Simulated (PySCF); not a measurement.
**Whose spectrum? (non-ionic photoacid generator)**

All values: TDDFT CAM-B3LYP/6-31G*, gas phase, PySCF SCF with an in-house response code, fitting set def2-universal-JFIT up to Ne and JKFIT beyond, grid level 1 (kernel 0), vertical, one conformer each, geometries GFN2-xTB; core orbitals frozen in the response, virtual orbitals above 1.5 Eh left out. The lowest 6 singlets were sought, and the brightest is taken among them. The runs took 2 to 20 CPU minutes each on shared server CPUs.

One system has its HOMO at -8.92 eV, its LUMO at -0.77 eV and these singlet states:

| state | eV | f |
| --- | --- | --- |
| S1 | 5.30 | 0.280 |
| S2 | 5.37 | 0.000 |
| S3 | 5.39 | 0.040 |
| S4 | 5.79 | 0.417 |
| S5 | 6.11 | 0.000 |
| S6 | 6.21 | 0.003 |

Q: Which is it?
A. O=S(=O)(C(F)(F)C(F)(F)C(F)(F)C(F)(F)F)S(=O)(=O)C(F)(F)C(F)(F)C(F)(F)C(F)(F)F (C8F18O4S2)
B. O=S(=O)(c1ccccc1)S(=O)(=O)c1ccccc1 (C12H10O4S2)
C. Cc1ccc(S(=O)(=O)S(=O)(=O)c2ccc(C)cc2)cc1 (C14H14O4S2)

A: B.

Q: How do the candidates compare?

A: 
| system | HOMO / eV | LUMO / eV | S1 / eV | f(S1) | brightest state sought / eV |
| --- | --- | --- | --- | --- | --- |
| Cc1ccc(S(=O)(=O)S(=O)(=O)c2ccc(C)cc2)cc1 | -8.63 | -0.63 | 5.29 | 0.552 | 5.29 |
| O=S(=O)(C(F)(F)C(F)(F)C(F)(F)C(F)(F)F)S(=O)(=O)C(F)(F)C(F)(F)C(F)(F)C(F)(F)F | -10.02 | -1.85 | 5.31 | 0.438 | 5.31 |
| O=S(=O)(c1ccccc1)S(=O)(=O)c1ccccc1 | -8.92 | -0.77 | 5.30 | 0.280 | 5.79 |

Hardware for the timed run behind this: 2 threads of Arm Neoverse N1. The host was shared with other jobs.
